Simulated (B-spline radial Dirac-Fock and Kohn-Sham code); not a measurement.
Model: Dirac-Fock energy differences between relaxed states, corrected for Breit and QED terms. Program: an atomic code on a B-spline grid. Correlation energy is missing from these numbers.

Q: Identify the element and charge state from the binding energies below (tabulated ground configuration; the least bound level is included).

| level | binding energy (eV) |
| --- | --- |
| 2p3/2 | 21977.7 |
| 3p3/2 | 5841.1 |
| 3d5/2 | 4873.9 |
| 5p1/2 | 530.8 |
| 5p3/2 | 420.4 |
| 5f | 120.7 |
| 6p3/2 | 120.5 |

A: No⁷⁺: Z = 102 with 95 electrons, [Rn] 5f9.

Q: Identify the element and charge state from the binding energies below (tabulated ground configuration; the least bound level is included).

```
level  binding energy (eV)
    K               4508.1
   L1                518.4
   L2                423.0
   L3                418.5
   M3                47.04
 M4,5                14.89
   N1                12.08
```

A: Sc⁺: Z = 21 with 20 electrons, [Ar] 3d1 4s1. The hydrogen-like estimate √(E/Ry) = 18.2 for the K level lies 2.8 below Z; the outermost level, at 12.08 eV, points to the charge.

Q: An atom or ion in its tabulated ground configuration has these computed binding energies (the last is its least bound level). Which is it?

```
level  binding energy (eV)
    K              77354.0
   L1              14682.1
   L3              12471.2
   M4               3365.3
   N1               1815.8
   N2               1698.8
 N4,5               1392.7
```

A: Ir³²⁺: Z = 77 with 45 electrons, [Kr] 4d9. The hydrogen-like estimate √(E/Ry) = 75.4 for the K level lies 1.6 below Z (screening lowers it, relativity raises it); the outermost level, at 1392.7 eV, points to the charge.

Q: Identify the element and charge state from the binding energies below (tabulated ground configuration; the least bound level is included).

```
level  binding energy (eV)
   1s               6570.6
   2s                804.6
2p1/2                683.7
2p3/2                673.6
3p1/2                83.59
3p3/2                82.35
   3d                30.26
```

A: Mn²⁺: Z = 25 with 23 electrons, [Ar] 3d5. The hydrogen-like estimate √(E/Ry) = 22.0 for the K level lies 3.0 below Z; the outermost level, at 30.26 eV, points to the charge.

Q: An atom or ion in its tabulated ground configuration has these computed binding energies (the last is its least bound level). Which is it?

| level | binding energy (eV) |
| --- | --- |
| 1s | 122531.5 |
| 2p1/2 | 23013.6 |
| 3p1/2 | 6288.8 |
| 3d3/2 | 4705.3 |
| 4d5/2 | 1504.8 |
| 4f7/2 | 1128.0 |
| 5p | 867.8 |

A: Pu²⁷⁺: Z = 94 with 67 electrons, [Kr] 4d10 4f14 5s2 5p5. The hydrogen-like estimate √(E/Ry) = 94.9 for the K level lies 0.9 above Z (screening lowers it, relativity raises it); the outermost level, at 867.8 eV, points to the charge.
